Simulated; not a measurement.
One change: `[CH3][Sb]([OH])[TeH]` becomes `[CH3][Sb]([CH3])[OH]`.

PBE0-D4/def2-TZVP geometries, multiplicity 1. Each molecule was computed in one conformer, which needn't be the lowest.

Elements past krypton have def2 core potentials.  Spin–orbit coupling is left out; it splits and shifts lone-pair levels of the heavy atoms by tenths of an eV.

| property | `[CH3][Sb]([OH])[TeH]` |
| --- | --- |
| HOMO energy (PBE/def2-TZVPP) / eV | -5.39 |
| HOMO–LUMO gap (PBE/def2-TZVPP) / eV | 3.55 |
| HOMO–LUMO gap (ωB97M-V/def2-TZVPP) / eV | 8.98 |
| LUMO energy (PBE/def2-TZVPP) / eV | -1.84 |
| HOMO–LUMO gap (PBE0/def2-TZVPP) / eV | 5.27 |
| LUMO energy (ωB97M-V/def2-TZVPP) / eV | 0.50 |

What does the change do to each property? (Best estimate.)

Computed: 
```
                               property  `[CH3][Sb]([CH3])[OH]`  shift
      HOMO energy (PBE/def2-TZVPP) / eV                   -5.65  -0.26
    HOMO–LUMO gap (PBE/def2-TZVPP) / eV                    4.34   0.79
HOMO–LUMO gap (ωB97M-V/def2-TZVPP) / eV                    9.91   0.93
      LUMO energy (PBE/def2-TZVPP) / eV                   -1.31   0.53
   HOMO–LUMO gap (PBE0/def2-TZVPP) / eV                    6.17   0.90
  LUMO energy (ωB97M-V/def2-TZVPP) / eV                    1.11   0.61
```

With PBE0 the HOMO falls by 0.28 eV and the LUMO rises by 0.63 eV, so the gap widens by about 0.91 eV. PBE moves the HOMO by -0.26 eV and ωB97M-V by -0.32 eV.

Positive LUMOs are unbound, so they and the gaps depend on the basis.

Wall-clock times of runs on species here (9 to 11 atoms): PBE0-D4/def2-TZVPP single point (2 runs), 2.1 to 2.9 s each; B97M-V/def2-TZVPP single point, 9.5 s; wB97M-V/def2-TZVPP single point (2 runs), 9 to 12 s each; PBE0-D4/def2-TZVP relaxation (2 runs), 21 to 37 s each; PBE0-D4/def2-TZVP vibrational analysis, 2.3 min. They ran on 4 threads of Arm Neoverse V2. The hosts were shared, so the times are rough. The program was a development build.
